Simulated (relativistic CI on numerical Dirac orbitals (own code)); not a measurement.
# Electric-dipole lines of Ts103+

Calculated at this level of theory: Dirac-Coulomb-Breit CI, separate exchange-only KLI orbitals for each configuration, model QED (radiative potential, 1s self-energy scaled to tabulated hydrogen-like ionisation energies up to Z = 110 and extrapolated), unscaled Slater integrals (own radial code, finite nucleus).

Configurations in the expansion (outside the closed core [Ne]): 3s2 3p2, 3s2 3p 3d, 3s 3p3, 3s2 3d2, 3p4, 3s 3p2 3d, 3p2 3d2, 3s 3p 3d2, 3p3 3d, 3s2 3d 4s, 3s2 3p 4s, 3s2 3d 4p, 3s2 3p 4p, 3s 3p 3d 4s, 3s2 3p 4d, 3s2 3p 4f. Levels of other configurations are missing.

```csv
λ vac (nm),Lower,Upper,A (s⁻¹),log gf,S velocity/length
0.14511,3s2 3p2 3P_1 [2],3s2 3p 4d 3P°_2 [136],7.50e+14,0.07,0.98
0.14532,3s2 3p2 1D_2 [3],3s2 3p 4d 3F°_3 [137],8.29e+14,0.26,0.98
0.15029,3s2 3p 3d 3F°_2 [6],3s2 3p 4f 3G_3 [144],1.75e+15,0.62,0.98
0.15190,3s2 3p 3d 3D°_1 [7],3s2 3p 4f 3F_2 [145],1.22e+15,0.32,0.98
0.16158,3s2 3p 3d 3P°_2 [10],3s2 3p 4f 3D_3 [146],1.66e+15,0.66,0.98
0.16164,3s2 3p 3d 3F°_3 [11],3s2 3p 4f 3G_4 [147],1.76e+15,0.79,0.98
0.28442,3s2 3p2 3P_0 [1],3s2 3p 3d 3D°_1 [7],5.62e+14,0.31,1.02
0.28455,3s 3p2 3d 3D_2 [9],3s 3p 3d2 3D°_2 [57],5.01e+14,0.48,1.00
0.28460,3s2 3p2 3P_1 [2],3s2 3p 3d 3P°_1 [23],4.66e+14,0.23,1.01
0.28508,3s 3p3 1P°_1 [5],3s 3p2 3d 3D_1 [40],5.44e+14,0.30,1.01
0.28521,3s2 3p 3d 3F°_3 [11],3s2 3d2 1G_4 [77],4.03e+14,0.65,1.01
0.28542,3s 3p2 3d 3D_3 [12],3s 3p 3d2 3F°_4 [96],4.35e+14,0.68,1.03
0.28542,3s2 3p2 1D_2 [3],3s2 3p 3d 3D°_2 [24],4.42e+14,0.43,1.01
0.28559,3s 3p3 3P°_2 [4],3s 3p2 3d 3D_2 [38],3.56e+14,0.34,1.03
0.28583,3s 3p2 3d 3D_2 [13],3s 3p 3d2 3G°_3 [98],3.46e+14,0.47,1.03
0.28615,3s2 3p 3d 3F°_3 [11],3s2 3d2 3F_3 [76],3.09e+14,0.42,1.00
0.28628,3s 3p2 3d 3D_3 [12],3s 3p 3d2 5D°_3 [94],3.42e+14,0.47,1.01
0.28677,3s2 3p2 1D_2 [3],3s2 3p 3d 3F°_3 [22],2.48e+14,0.33,1.02
0.28802,3s2 3p 3d 3D°_1 [7],3s2 3d2 3F_2 [42],6.01e+14,0.57,1.01
0.29004,3s 3p2 3d 3D_2 [9],3s 3p 3d2 3G°_3 [52],2.80e+14,0.39,1.03
```

Terms are leading LS components. Brackets give the number of a level in order of energy, since labels repeat. The list gives strong lines, with weight on those to low levels, among the lowest 200 of 436 levels, so that lines to higher ones, which can be the strongest, are missing. Levels whose partners in the same complex of configurations lie outside the list can be far off, and so can their lines. Rates are taken at the computed energies, electric ones in the length gauge. A velocity-to-length ratio far from 1 marks an uncertain rate.

At this charge energies of transitions that change n are usually good to better than 1 %, and those within a shell (Δn = 0) to a few per cent.

LS names give the leading component of a level, which can be under half, so a name can repeat, a term be missing and a line seem to break the LS rules.

The calculation behind this took 0.52 s on one thread (processor not recorded).
